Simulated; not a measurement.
A made-up structure of C2H2BO, doublet:

```
atom    x (Å)    y (Å)    z (Å)
  B1   0.5876  -0.1456  -0.3237
  C2   0.2920  -1.1927   0.3610
  O3   0.0876  -2.3319   1.0279
  C4  -0.1488   0.9505  -0.3436
  H5   0.2364   1.7400  -0.9681
  H6  -1.0548   0.9797   0.2465
```

It is relaxed with PBE-D4/def2-SVP and then PBE0-D4/def2-TZVP. Atoms count as bonded within 1.22 times the sum of their covalent radii (H–H: 0.88 Å). The end point is not checked to be a true minimum.

(1) Does its bonding change? (A judgement: the text doesn't fix the answer.)

## Answers

(1) By the calculation: No: no bond forms or breaks.

Where it ends: The first stage lowers the energy by 2.59 eV in 12 steps. It ends as C₂H₂BO ([CH2][B][C][O]):
```
6
angstrom
B 0.0465 -0.2144 0.0690
C 0.3320 -1.5392 0.4957
O 0.5647 -2.6185 0.8432
C -0.2355 1.0923 -0.3519
H 0.4054 1.6404 -1.0368
H -1.1131 1.6394 -0.0192
```

Labels in which every atom is bracketed show which atoms are joined, not bond orders.

For scale, one of the runs: PBE0-D4/def2-TZVP relaxation, 136 basis functions, launched by `dft run in.yaml --threads 2 --pin off --events-out ev --progress --plain --max-ram 4352MiB`. The run took about 25 s on 2 CPU threads of an Arm Neoverse V1 (shared host).
